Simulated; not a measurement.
Reaction (substitution at a C–C bond): `Cc1ccccc1-c1ccccc1` + NH₃ → `Cc1ccccc1N` + `c1ccccc1`

Calculated with an electronic-structure code (gas phase, PBE0-D4/def2-TZVP geometries, no zero-point term in ΔE). CCSD(T)/CBS is the MP2 limit (def2-TZVPP, def2-QZVPP) plus CCSD(T) − MP2 in def2-TZVPP, frozen cores. This one scheme is used for every species. Functionals use def2-TZVPP. Each species was taken in one conformer, which may not be the lowest.

`Cc1ccccc1-c1ccccc1`:

```xyz
25

C    -1.958   -0.024    1.316
C    -1.070   -1.063    0.699
C    -1.362   -2.410    0.900
C    -0.566   -3.416    0.380
C     0.563   -3.085   -0.353
C     0.872   -1.752   -0.558
C     0.068   -0.732   -0.051
C     0.461    0.670   -0.313
C     1.743    1.109    0.012
C     2.136    2.412   -0.250
C     1.254    3.299   -0.849
C    -0.023    2.872   -1.183
C    -0.415    1.571   -0.916
H    -2.469   -0.432    2.189
H    -2.730    0.316    0.618
H    -1.395    0.858    1.624
H    -2.233   -2.671    1.492
H    -0.822   -4.454    0.553
H     1.199   -3.860   -0.764
H     1.747   -1.483   -1.139
H     2.431    0.420    0.489
H     3.136    2.737    0.017
H     1.560    4.318   -1.055
H    -0.716    3.555   -1.660
H    -1.409    1.240   -1.196
```

NH₃:

```xyz
4

N    -0.086    0.247   -0.104
H     0.305   -0.346   -0.825
H     0.628    0.366    0.604
H    -0.846   -0.266    0.325
```

`Cc1ccccc1N`:

```xyz
17

C     1.431   -1.536   -0.339
C     0.502   -0.364   -0.319
C     0.534    0.600   -1.317
C    -0.330    1.685   -1.317
C    -1.250    1.811   -0.289
C    -1.300    0.866    0.720
C    -0.432   -0.225    0.720
N    -0.529   -1.200    1.702
H     2.097   -1.545    0.533
H     2.062   -1.517   -1.228
H     0.881   -2.483   -0.334
H     1.258    0.490   -2.118
H    -0.283    2.422   -2.110
H    -1.935    2.651   -0.268
H    -2.023    0.967    1.524
H    -1.001   -0.911    2.543
H     0.318   -1.710    1.896
```

`c1ccccc1`:

Cartesian coordinates in Å:
```
C 0.529 1.069 0.709
C 0.561 1.072 -0.679
C 0.032 0.003 -1.387
C -0.529 -1.069 -0.709
C -0.561 -1.072 0.679
C -0.032 -0.003 1.387
H 0.942 1.905 1.262
H 1.000 1.910 -1.209
H 0.058 0.005 -2.471
H -0.942 -1.905 -1.262
H -1.000 -1.910 1.209
H -0.058 -0.005 2.471
```

```tsv
level	ΔE (kcal/mol)
r2SCAN0	2.9
CCSD/def2-TZVPP	6.1
```

(1) What does CCSD(T)/CBS give? (An estimate is asked.)

Largest T1 diagnostic among the species: 0.011.

## Answers

(1) The calculation gave: +6.9 kcal/mol. The listed levels differ from it by -4.0, -0.8 kcal/mol.

From BLYP to BHLYP (50 % exact exchange), in def2-TZVPP and without D4, ΔE moves by +1.4 kcal/mol. The D4 term adds +3.9 kcal/mol with B3LYP and +2.5 kcal/mol with PBE0; it sums over pairs of atoms, weighted by their polarisabilities, and B3LYP, whose exchange is more repulsive, gets the larger term.

CCSD(T)/CBS has its own doubt, a few kJ/mol and more with outer-core shells, so smaller differences from it don't rank the levels.

B3LYP here is the variant with VWN-RPA as its local correlation; programs differ in this.

Wall times of runs on species here (4 to 25 atoms): PBE0-D4/def2-TZVPP single point (4 runs), 0.46 to 5.5 s each on 2 to 4 threads, plus one NVIDIA H100 GPU for 2 of the runs; PBE0-D4/def2-TZVP vibrational analysis, 7.5 s on 2 threads; CCSD(T)/def2-QZVPP single point, 10 s on 2 threads; MP2/def2-QZVPP single point (3 runs), 12 to 39 s each on 2 to 4 threads, plus one NVIDIA H100 GPU for 2 of the runs; PBE0-D4/def2-TZVP relaxation (4 runs), 2.4 to 57 s each on 2 to 4 threads, plus one NVIDIA H100 GPU for 2 of the runs; CCSD(T)/def2-TZVPP single point (4 runs), 1.6 s to 3.4 min each on 2 to 4 threads, plus one NVIDIA H100 GPU for 2 of the runs. They ran on AMD EPYC 7R13 or Arm Neoverse V1. The hosts and some GPUs were shared with other jobs. The program was a development build.
